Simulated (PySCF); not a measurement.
# Diatomics of Si with the sixth-period p block

PBE0 with triple-zeta basis sets in PySCF, for the lowest determinant that a PBE0 search found; no spin–orbit coupling. De refers to high-spin ground-configuration atoms. A positive dipole means M(−)Si(+).

```csv
M,basis,state (unpaired electrons),Re (Å),ωe (cm⁻¹),De (eV),μ (D)
Tl,def2-TZVPP,"quartet (σ ↑, π ↑↑)",2.658,235,2.26,-2.49
Pb,def2-TZVPP,triplet (π ↑↑),2.577,325,2.59,-1.67
Bi,def2-TZVPP,doublet (π ↑),2.448,391,2.55,-0.55
At,def2-TZVPP,doublet (π ↑),2.535,335,3.06,0.31
```

The shortest bond is that of SiBi (2.448 Å), the longest that of TlSi (2.658 Å). SiAt is bound most strongly (3.06 eV) and TlSi least (2.26 eV).

The state changes along the series, so neighbouring rows are not always alike in their bonding.

Spin–orbit coupling is left out, which matters for elements this heavy, above all for dissociation energies. States were picked by a PBE0 search and need not be the measured ground states.
